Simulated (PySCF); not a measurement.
SiHClBr₂, SMILES Cl[SiH](Br)Br. Heavy atoms are numbered as in [SiH:1]([Cl:2])([Br:3])[Br:4]. Hydrogens are named by the atom that carries them.

Geometry: B3LYP-D3(BJ)/def2-SVP.

These are PySCF with PBE0/def2-TZVP values and carry that method's errors.

Atomic charges (e), one atom of each kind:

| atom | meta-Löwdin | Löwdin | Mulliken | IAO |
|---|---|---|---|---|
| Si1 (SiH) | 0.77 | -0.64 | 0.49 | 0.83 |
| Cl2 | -0.26 | 0.25 | -0.19 | -0.28 |
| Br3 | -0.22 | 0.21 | -0.17 | -0.22 |
| H on Si1 | -0.07 | -0.03 | 0.03 | -0.10 |

Computed Mayer and Wiberg (Löwdin basis) orders of the bonds:
```
bond     Mayer  Wiberg
-------  -----  ------
Si1–Cl2   1.20    1.87
Si1–Br3   1.20    1.82
Si1–Br4   1.20    1.82
```
